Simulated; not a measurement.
Two isomers of C2H6GeSi: A = `C#[C][GeH2][SiH3]`, B = `[SiH3][C]1=[CH][GeH2]1`.

Computed with an electronic-structure code on PBE0-D4/def2-TZVP structures; ΔE is electronic, products minus reactants. CCSD(T)/CBS is the MP2 limit (def2-TZVPP, def2-QZVPP) plus CCSD(T) − MP2 in def2-TZVPP, frozen cores. Functionals use def2-TZVPP. B3LYP here is the variant with VWN-RPA as its local correlation; programs differ in this. For Ge outer-core shells are correlated without core-valence functions, which leaves a few kJ/mol of doubt a bond. Scalar relativity is left out up to krypton.

(1) Which is lower in electronic energy at CCSD(T)/CBS, and by how much? (Estimate.)

(2) Give E(B) − E(A) in kcal/mol with CCSD(T)/def2-TZVPP, PBE-D4, MP2/def2-TZVPP, CCSD/def2-TZVPP, ωB97M-V, B3LYP-D4, B3LYP. (Best estimate.)

Largest T1 diagnostic: 0.013.

## Answers

(1) The program gave: A, by 11.2 kcal/mol.

(2) The program gave: CCSD(T)/def2-TZVPP 12.8, PBE-D4 8.4, MP2/def2-TZVPP 11.7, CCSD/def2-TZVPP 13.8, ωB97M-V 10.9, B3LYP-D4 12.2, B3LYP 12.9. None reverses the order clearly.

In def2-TZVPP, CCSD(T) changes the Hartree–Fock value by −5.0 kcal/mol (the triples alone add −1.0 kcal/mol) and MP2 changes it by −6.1 kcal/mol.

Wall times of runs on species here (10 atoms): PBE-D4/def2-TZVPP single point (2 runs), 2.3 to 2.4 s each; CCSD(T)/def2-TZVPP single point (2 runs), 1.9 to 2 min each. They ran on 4 threads of Arm Neoverse V1. The hosts were shared, so the times are rough. The program was a development build.
